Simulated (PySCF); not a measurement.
GeCl4, SMILES [Cl][Ge]([Cl])([Cl])[Cl]. Heavy atoms are numbered as in [Cl:1][Ge:2]([Cl:3])([Cl:4])[Cl:5].

The structure is a stationary point at ωB97X-D3(BJ)/def2-SVP. The isomer is the one that the SMILES or the coordinates give; other isomers of the formula were not compared.

All values below come from CAM-B3LYP/def2-TZVP in PySCF.

ESP charges are fitted to the potential on shells at 1.4 to 2.0 van der Waals radii. Atomic charges (e), one atom of each kind:

```
atom  meta-Löwdin  ESP fit  Löwdin  Mulliken    IAO
----  -----------  -------  ------  --------  -----
Cl1         -0.24    -0.01    0.18     -0.20  -0.26
Ge2          0.98     0.03   -0.71      0.82   1.03
```
